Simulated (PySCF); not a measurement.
Ga(OH)3(NH3) (GaH₆NO₃), SMILES N.[OH][Ga]([OH])[OH] (of its parts, which are bonded in the computed structure), neutral, multiplicity 1.

The structure is a stationary point at B3LYP-D3(BJ)/def2-SVP. The structure was generated by enumeration; whether it is a known compound was not checked. The values are those of a single conformer.

Vertical ionisation energy (IE) and electron affinity (EA) in eV. Rows of orbital energies are one-electron estimates. Where ΔSCF, EOM or ADC give a negative EA the extra electron is unbound and the value depends on the basis.

```csv
level,IE,EA
"−ε(HOMO), −ε(LUMO), ωB97X/def2-TZVP (PySCF)",10.40,-1.94
"−ε(HOMO), −ε(LUMO), PBE/def2-TZVP (PySCF)",(withheld),(withheld)
```

Q: What belongs in the gaps? (An estimate is asked for; the answer gives what the named calculation found.)

A: 
- −ε(HOMO), −ε(LUMO), PBE/def2-TZVP (PySCF), IE: 6.13
- −ε(HOMO), −ε(LUMO), PBE/def2-TZVP (PySCF), EA: 0.97
